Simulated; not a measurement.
The numbers below are computed, except where a source is named.
Cm III, configuration [Rn] 5f8 (the NIST ground configuration). Level of theory: Dirac Kohn-Sham, PBEsol, spin-unpolarised, spherical densities, point nucleus; open shells are shared between the two j in proportion to 2j + 1 (a radial shooting solver on a logarithmic mesh with Libxc functionals).

Unscreened Slater integrals over Kohn-Sham orbitals (eV). Large and small components are both included. Empty in this configuration: 7s1/2.

F0(5f7/2,5f7/2): 19.296
F2(5f7/2,5f7/2): 9.3606
F4(5f7/2,5f7/2): 6.0384
F6(5f7/2,5f7/2): 4.4073
F0(5f7/2,5f5/2): 19.615
F2(5f7/2,5f5/2): 9.5314
F4(5f7/2,5f5/2): 6.1548
G2(5f7/2,5f5/2): 9.5185
G4(5f7/2,5f5/2): 6.1482
G6(5f7/2,5f5/2): 4.4901
F0(5f7/2,6p3/2): 15.487
F2(5f7/2,6p3/2): 6.8097
G2(5f7/2,6p3/2): 4.6248
G4(5f7/2,6p3/2): 3.3663
F0(5f7/2,6p1/2): 17.220
G4(5f7/2,6p1/2): 4.4480
F0(5f7/2,7s1/2): 9.0290
G3(5f7/2,7s1/2): 0.67101
F0(5f5/2,5f5/2): 19.948
F2(5f5/2,5f5/2): 9.7186
F4(5f5/2,5f5/2): 6.2841
F0(5f5/2,6p3/2): 15.638
F2(5f5/2,6p3/2): 6.7654
G2(5f5/2,6p3/2): 4.4484
G4(5f5/2,6p3/2): 3.2606
F0(5f5/2,6p1/2): 17.428
G2(5f5/2,6p1/2): 6.1027
F0(5f5/2,7s1/2): 9.0615
G3(5f5/2,7s1/2): 0.62378
F0(6p3/2,6p3/2): 13.815
F2(6p3/2,6p3/2): 7.5431
F0(6p3/2,6p1/2): 14.795
G2(6p3/2,6p1/2): 7.5016
F0(6p3/2,7s1/2): 8.6998
G1(6p3/2,7s1/2): 1.1796
F0(6p1/2,6p1/2): 16.123
F0(6p1/2,7s1/2): 8.8801
G1(6p1/2,7s1/2): 0.65892
F0(7s1/2,7s1/2): 7.2282

The calculation behind this needed 0.22 s (wall time) on one thread (processor not recorded).
